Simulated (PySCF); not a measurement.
The PySCF input:
```python
from pyscf import gto, scf, cc

mol = gto.M(
    atom='''
Cl    1.886515   -0.449020   -0.026176
Si   -0.000000   -0.000000   -0.000000
Cl   -1.332436   -1.409159   -0.011368
Cl   -0.554079    1.858179    0.037544
''',
    basis='sto-3g',
    charge=1,
    spin=0,
    verbose=4,
)

mf = scf.RHF(mol)
mf.kernel()

mycc = cc.CCSD(mf)
mycc.kernel()
et = mycc.ccsd_t()
print('E(CCSD(T)) = %.10f' % (mycc.e_tot + et))
```

Q: What does this run give for the coupled-cluster correlation energy (without the perturbative part), total energy, nuclear repulsion energy, SCF-reference HOMO-LUMO gap, T1 diagnostic?

A: 
- coupled-cluster correlation energy (without the perturbative part): -0.0773 Eh
- total energy: -1649.2641 Eh
- nuclear repulsion energy: 331.4022 Eh
- SCF-reference HOMO-LUMO gap: 14.38 eV
- T1 diagnostic: 0.008
